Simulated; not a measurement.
The numbers below are computed, except where a source is named.
Ionisation ladder of beryllium, from Be I to Be IV. Each ion is in the ground configuration listed by NIST, and IE = E(next ion) - E(this ion), with E = 0 for the bare nucleus. Level of theory: scalar-relativistic Kohn-Sham, BLYP, spin-polarised, spherical densities, point nucleus; open shells are filled with parallel spins first (a radial shooting solver on a logarithmic mesh with Libxc functionals).

species  configuration  E (hartree)  IE, Delta-SCF (eV)  -e(HOMO) (eV)   HOMO  IE, NIST (eV)    kind  error (eV)
Be I          [He] 2s2    -14.66446               8.979          5.468     2s          9.323    exp.      -0.343
Be II         [He] 2s1    -14.33448              18.549         14.297  2s up         18.211    exp.      +0.338
Be III            [He]    -13.65280              154.06         132.71     1s         153.90  theory        +0.2
Be IV              1s1     -7.99136              217.46         192.55  1s up         217.72  theory        -0.3

Reference values: NIST Atomic Spectra Database (exp. = measured, semi-emp. = semi-empirical, theory = theoretical value adopted there). The ionisation energy per charge of the ion left behind rises most, in proportion, at Be III ([He]), from 9.275 to 51.352 eV.

Timing: 4 timed runs behind this needed 0.05 to 4.9 s of wall time each, on one thread (processor not recorded).
